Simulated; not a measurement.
```yaml
crystal:
  periodic: [false, false, false]
  atoms:
    - {symbol: Cl, position_ang: [-1.394306, -1.593475, 0.316712]}
    - {symbol: C, position_ang: [0.116363, -0.824322, 0.045321]}
    - {symbol: Se, position_ang: [1.596515, -1.707627, -0.270638]}
    - {symbol: C, position_ang: [0.052701, 0.657899, 0.139154]}
    - {symbol: Br, position_ang: [-0.940737, 1.406153, -1.361596]}
    - {symbol: H, position_ang: [1.048690, 1.085803, 0.095515]}
    - {symbol: H, position_ang: [-0.479227, 0.975569, 1.035521]}
basis:
  gaussian: {orbitals: "6-31G*"}
hamiltonian: {xc: {name: wB97M-V}}
scf: {lower_state_search: off}
```

```sh
$ dft run in.yaml --threads 2 --pin off --events-out ev --progress --plain --max-ram 22528MiB --backend cpu
```

It prints (some lines left out):

```
Functional definition: wB97M-V
1182 factors; integrals over basis functions are off by at most 6.2e-4 eV
239 factors; integrals over basis functions are off by at most 9.3e-6 eV
mean field evaluation 1: about -149997.5009 eV, gradient 2.0e1 eV
mean field evaluation 2: about -149997.3615 eV, gradient 2.4e1 eV
mean field evaluation 4: about -149998.6888 eV, gradient 1.3e0 eV
mean field evaluation 8: about -149998.7373 eV, gradient 6.4e-2 eV
mean field evaluation 16: about -149998.7374 eV, gradient 2.3e-4 eV
mean field -149998.73737033 eV, -5512.3519255638 hartree, gradient 7.9e-6 eV, S^2 0.000000; 0 other end points of the search recorded, 0 dependent functions left out
reference -149998.73740848 eV, -5512.3519269657 hartree; 50, 50 occupied and 73, 73 virtual orbitals, 1182 factors
Total energy: -149998.73740848 eV, -5512.3519269657 hartree
Checks for a lower state left out: stability, starts, cluster_reference, orbital_swaps, neighbouring_geometries, increment
```

Run time 7.5 s (2 threads of an AMD EPYC 7R13 on a shared host); peak host memory 0.46 GiB.
